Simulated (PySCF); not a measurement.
This PySCF input asks for the NMR shieldings of SMILES C(=[C](\CC=C)[GeH3])/SC, C₆H₁₂GeS; the geometry comes from GFN2-xTB.

```python
import basis_set_exchange as bse
import numpy as np
from pyscf import gto, dft
from pyscf.prop import nmr

atoms = """
C     2.875415    0.786533    1.705855
C     2.070782    0.954198    0.673024
C     1.612501   -0.151594   -0.228415
C     0.148525   -0.388743    0.030365
Ge   -0.361418   -1.352030    1.649467
C    -0.779674    0.123861   -0.772043
S    -2.490927   -0.007284   -0.425988
C    -3.175145    0.397860   -2.063662
H     3.160913    1.604600    2.345646
H     3.294334   -0.177645    1.946342
H     1.658583    1.929771    0.447614
H     1.772610    0.127448   -1.274062
H     2.176416   -1.061614   -0.009529
H    -1.358147   -2.420027    1.345072
H     0.852942   -1.996333    2.237312
H    -0.955945   -0.452980    2.681487
H    -0.549893    0.672385   -1.676317
H    -4.254567    0.334842   -1.976462
H    -2.818066   -0.320734   -2.795634
H    -2.884389    1.408167   -2.338251
"""
names = dict.fromkeys(["C", "Ge", "S", "H"], "pcSseg-1")
basis = {el: gto.basis.parse(bse.get_basis(n, elements=[el], fmt="nwchem")) for el, n in names.items()}
mol = gto.M(atom=atoms, basis=basis, charge=0, verbose=0)
mf = dft.RKS(mol, xc="PBE0")
mf.grids.level = 2
mf.grids.alignment = dft.numint.BLKSIZE   # the property module wants whole blocks of grid points
mf.conv_tol = 1e-9
mf.kernel()

calc = nmr.RKS(mf)   # GIAO
C = mf.mo_coeff
Co = C[:, mf.mo_occ > 0]
resp = mf.gen_response(singlet=True, hermi=2)
def vind(x):   # induced exchange potential for any number of trial vectors
    d = np.einsum("pi,xij,qj->xpq", C, 2 * x.reshape(-1, C.shape[1], Co.shape[1]), Co, optimize=True)
    return np.einsum("xpq,pi,qj->xij", resp(d - d.transpose(0, 2, 1)), C, Co, optimize=True).ravel()
mo1, _ = nmr.rhf.solve_mo1(calc, with_cphf=vind)
sigma = calc.kernel(mo1)
for i, s in enumerate(sigma):   # ppm
    w = np.linalg.eigvalsh((s + s.T) / 2)
    print("%2d %-2s iso %8.1f  s11 %8.1f  s22 %8.1f  s33 %8.1f" % (i, mol.atom_pure_symbol(i), w.mean(), *w))
```

**Question.** What are the results?

**Answer.** 
```
 0 C  iso     65.3  s11    -43.1  s22     81.3  s33    157.7
 1 C  iso     39.8  s11    -84.1  s22     53.5  s33    150.0
 2 C  iso    136.0  s11    122.2  s22    134.7  s33    151.0
 3 C  iso     50.6  s11    -52.6  s22     50.5  s33    154.0
 4 Ge iso   1585.4  s11   1509.0  s22   1558.3  s33   1688.8
 5 C  iso     39.2  s11    -58.2  s22     66.4  s33    109.2
 6 S  iso    492.4  s11    331.1  s22    452.2  s33    693.9
 7 C  iso    165.1  s11    145.3  s22    162.0  s33    188.0
 8 H  iso     26.5  s11     23.5  s22     25.6  s33     30.5
 9 H  iso     26.4  s11     22.3  s22     26.0  s33     30.7
10 H  iso     25.9  s11     22.5  s22     26.0  s33     29.2
11 H  iso     28.6  s11     25.2  s22     27.9  s33     32.6
12 H  iso     28.7  s11     26.0  s22     27.6  s33     32.6
13 H  iso     27.7  s11     20.6  s22     24.0  s33     38.7
14 H  iso     28.2  s11     21.1  s22     24.2  s33     39.4
15 H  iso     28.0  s11     21.8  s22     22.9  s33     39.3
16 H  iso     25.3  s11     22.6  s22     24.4  s33     29.1
17 H  iso     29.8  s11     24.8  s22     26.7  s33     37.8
18 H  iso     29.3  s11     23.9  s22     27.6  s33     36.4
19 H  iso     29.2  s11     24.0  s22     27.4  s33     36.3
```

These numbers come from an equivalent density-fitted implementation of the same equations, which agrees with the script to about 0.01 ppm for H and up to a few tenths of a ppm for heavy atoms, so last digits may differ.

Relativistic effects, spin–orbit coupling among them, are left out; they matter for Ge and for the light atoms bonded to it.

Size and cost of the density-fitted run: 227 basis functions, 58 s wall time on 1 thread of an Arm Neoverse V1, shared host; peak memory 0.96 GiB.
